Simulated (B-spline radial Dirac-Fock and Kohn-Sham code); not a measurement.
# Dipole and non-dipole photoemission parameters of Bk 4d3/2

System: the free berkelium atom, [Rn] 5f9 7s2; threshold 955.0 eV (tabulated edge). Model: Dirac-Hartree-Slater photoionisation with a Latter tail; cross sections with all multipoles, angular parameters from the dipole term and its interference with E2. Program: a radial finite-basis atomic code.

```
hν (eV)  σ (kb)       β       γ       δ
   1060     204  -0.307   0.038  -0.026
   1270     188  -0.061  -0.005   0.213
   1500       ?       ?       ?       ?
   1620     151   0.458   0.196   0.085
   2000     114   0.773   0.122   0.026
   2540    77.4   1.020  -0.009   0.009
   2700    69.4   1.070  -0.034   0.010
   2940    59.2   1.132  -0.059   0.012
 2984.4    57.6   1.142  -0.061   0.013
   4000    31.6   1.295  -0.034   0.032
   7460    6.96   1.423   0.530   0.085
   9040    4.13   1.424   0.814   0.104
   9050    4.12   1.424   0.815   0.104
  15000   0.944   1.359   1.706   0.163
```

Q: Give the values at 1500 eV.

A: σ = 164 kb, β = 0.312, γ = 0.177, δ = 0.121.

Values without a named source are computed, but for edge energies of neutral atoms, which are taken from tables.
